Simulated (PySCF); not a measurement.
FS, charge -1, singlet, at a GFN2-xTB geometry (a state made from the parent by changing its charge) (in this run its highest filled SCF level lies above zero, so its values depend strongly on the basis, on diffuse functions most of all). Base run: B3LYP/def2-SVPD, TDA in PySCF.

The PySCF input:
```python
from pyscf import gto, scf, dft, tdscf

mol = gto.M(
    atom='''
F    -0.000000   -0.000000   -1.116780
S     0.000000    0.000000    0.628189
''',
    basis='def2-svpd',
    charge=-1,
    spin=0,
    verbose=4,
)

mf = dft.RKS(mol)
mf.xc = 'b3lyp'
mf.kernel()
td = mf.TDA()
td.nstates = 5
td.kernel()
td.analyze()
```

Variants of this job, named by their change:

```csv
change,first excitation (eV),oscillator strength of the first,second (eV),core-seconds (rough)
base,2.72,0.000,2.72,9
functional = blyp,2.55,0.000,2.55,5
functional = hf,3.16,0.000,3.16,2
nstates = 10,2.72,0.000,2.72,10
conv_tol = 1e-3,2.72,0.000,2.72,6
guess vectors = 13 for 5 states,2.72,0.000,2.72,5
nstates = 15,2.72,0.000,2.72,20
basis = 6-31+G*,2.70,0.000,2.70,8
functional = m062x,2.75,0.000,2.75,20
basis = 6-31G,3.38,0.003,3.38,3
```

An iterative solver can miss low states, so a row lists the states that it found.
